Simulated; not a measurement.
Reactions of C₃H₇NSi (`C#CN(C)[SiH3]`).

Program: an electronic-structure code. Geometries: PBE0-D4/def2-TZVP. ΔE: electronic, gas phase. CBS: MP2 limit from def2 TZ/QZ plus the TZ coupled-cluster correction, frozen cores. This one scheme is used for every species, atoms too. For atomizations the MP2-based limit and the directly extrapolated one differ by several kJ/mol either way, and by 10 to 25 for some Ge, Se and Sn compounds, so smaller differences from it don't rank the levels. Functionals use def2-TZVPP. B3LYP here is the variant with VWN-RPA as its local correlation; programs differ in this. No spin–orbit coupling; open shells (•) take unrestricted orbitals. Spin–orbit coupling would lower the free atoms: a little for C, Si. Each species was taken in one conformer, which may not be the lowest.

```json
{"reaction": "`C#CN(C)[SiH3]` → `C[SiH2]C1=NC1`", "PBE-D4 (eV)": "-0.36", "ωB97X-V (eV)": "-0.31", "r2SCAN-D4 (eV)": "-0.30", "B3LYP-D4 (eV)": "-0.09"}
{"reaction": "`C#CN(C)[SiH3]` → `NC#CC[SiH3]`", "PBE-D4 (eV)": "-0.04", "ωB97X-V (eV)": "0.07", "r2SCAN-D4 (eV)": "0.02", "B3LYP-D4 (eV)": "0.09"}
{"reaction": "`C#CN(C)[SiH3]` + `CC(N)=O` → `C#CNC(C)=O` + `CN[SiH3]`", "PBE-D4 (eV)": "0.28", "ωB97X-V (eV)": "0.29", "r2SCAN-D4 (eV)": "0.29", "B3LYP-D4 (eV)": "0.29"}
{"reaction": "`C#CN(C)[SiH3]` → `C=C[SiH]1CN1`", "PBE-D4 (eV)": "-0.64", "ωB97X-V (eV)": "-0.53", "r2SCAN-D4 (eV)": "-0.62", "B3LYP-D4 (eV)": "-0.41"}
{"reaction": "`C#CN(C)[SiH3]` → `C/C=C1\\N[SiH2]1`", "PBE-D4 (eV)": "-0.56", "ωB97X-V (eV)": "-0.36", "r2SCAN-D4 (eV)": "-0.50", "B3LYP-D4 (eV)": "-0.26"}
{"reaction": "`C#CN(C)[SiH3]` + `FB1CS1` → `FB1SC1[SiH3]` + `C#CNC`", "PBE-D4 (eV)": "0.36", "ωB97X-V (eV)": "0.43", "r2SCAN-D4 (eV)": "0.41", "B3LYP-D4 (eV)": "0.45"}
{"reaction": "`C#CN(C)[SiH3]` + `FC1=N[SiH]1F` → `C#CN(C)[SiH2]F` + `FC1=N[SiH2]1`", "PBE-D4 (eV)": "-0.13", "ωB97X-V (eV)": "-0.12", "r2SCAN-D4 (eV)": "-0.12", "B3LYP-D4 (eV)": "-0.14"}
{"reaction": "`C#CN(C)[SiH3]` → 3 C• + 7 H• + N• + Si•", "PBE-D4 (eV)": "48.02", "ωB97X-V (eV)": "47.14", "r2SCAN-D4 (eV)": "46.97", "B3LYP-D4 (eV)": "47.21"}
{"reaction": "`C#CN(C)[SiH3]` → `CC[SiH2]C#N`", "PBE-D4 (eV)": "-1.90", "ωB97X-V (eV)": "-2.02", "r2SCAN-D4 (eV)": "-1.96", "B3LYP-D4 (eV)": "-1.88"}
{"reaction": "`C#CN(C)[SiH3]` + `N=C(O)[SiH3]` → `N=C([SiH3])O[SiH3]` + `C#CNC`", "PBE-D4 (eV)": "-0.31", "ωB97X-V (eV)": "-0.35", "r2SCAN-D4 (eV)": "-0.35", "B3LYP-D4 (eV)": "-0.35"}
```

(1) Give the CCSD(T)/CBS values in the same order. (Estimate.)

Largest T1 diagnostic: 0.016, for `FC1=N[SiH2]1`.

Results:

(1) Computed: -0.19, 0.10, 0.27, -0.51, -0.29, 0.43, -0.16, 46.94, -2.03, -0.35 eV.

Wall times of runs on species here (6 to 12 atoms): PBE-D4/def2-TZVPP single point (17 runs), 1.4 to 4.6 s each; PBE0-D4/def2-TZVPP single point (17 runs), 1.5 to 5.5 s each; r2SCAN-D4/def2-TZVPP single point (17 runs), 2.5 to 7.5 s each; wB97X-V/def2-TZVPP single point (17 runs), 4.1 to 12 s each; CCSD(T)/def2-TZVPP single point (17 runs), 21 s to 4.9 min each; PBE0-D4/def2-TZVP vibrational analysis (12 runs), 50 s to 2.8 min each. They ran on 2 to 4 threads of various AMD EPYC, Arm Neoverse and Intel Xeon processors (where recorded). Some hosts were shared, so the times are rough. The program was a development build.
